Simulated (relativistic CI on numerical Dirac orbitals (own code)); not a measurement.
**Sensitivity of the levels of Cn42+ to α and to the nuclear radius**

Calculated at this level of theory: Dirac-Coulomb-Breit CI, KLI orbitals optimised for each configuration, derivatives by finite differences, unscaled Slater integrals, QED left out (own radial code, finite nucleus).

CI space (outside the closed core [Kr] 4d10 4f14 5s2): 5p6 5d2, 5p6 5d 5f, 5p5 5d3, 5p6 5f2, 5p6 5d 6s, 5p6 5f 6s, 5p6 5d 6p. Double excitations out of closed p, d and f shells are left out; levels of such configurations are missing from the list, as are those of other unlisted configurations, and high levels can miss mixing partners.

With x = (α/α₀)² − 1 an excitation energy changes as ω = ω₀ + qx; K = 2q/ω₀ is the relative enhancement. Terms are leading LS components, so labels can repeat. The field-shift factor is F = δν/δ⟨r²⟩ for the transition from the lowest level.

Lowest level 5p6 5d2 3F_2.

| Level | ω₀ (cm⁻¹) | q (cm⁻¹) | K | F (GHz/fm²) |
| --- | --- | --- | --- | --- |
| 5p6 5d2 3P_0 | 59878 | 4268 | 0.143 | 5.88 |
| 5p6 5d2 3F_3 | 322472 | 339300 | 2.1 | 128 |
| 5p6 5d2 3P_2 | 348968 | 338700 | 1.94 | 132 |
| 5p6 5d2 3P_1 | 358757 | 340000 | 1.9 | 132 |
| 5p6 5d2 1G_4 | 362432 | 340500 | 1.88 | 132 |
| 5p6 5d2 3F_4 | 667227 | 677800 | 2.03 | 259 |
| 5p6 5d2 1D_2 | 687408 | 679000 | 1.98 | 265 |
| 5p6 5d2 1S_0 | 746799 | 676600 | 1.81 | 267 |
| 5p5 5d3 3D°_2 | 1336874 | 103100 | 0.154 | 267 |
| 5p5 5d3 5D°_1 | 1354716 | 112400 | 0.166 | 272 |
| 5p5 5d3 3P°_0 | 1360222 | 101900 | 0.15 | 269 |
| 5p5 5d3 3F°_3 | 1373371 | 101600 | 0.148 | 269 |
| 5p5 5d3 5F°_3 | 1627200 | 438100 | 0.538 | 394 |

At this charge energies of transitions that change n are usually good to better than 1 %, and those within a shell (Δn = 0) to a few per cent.
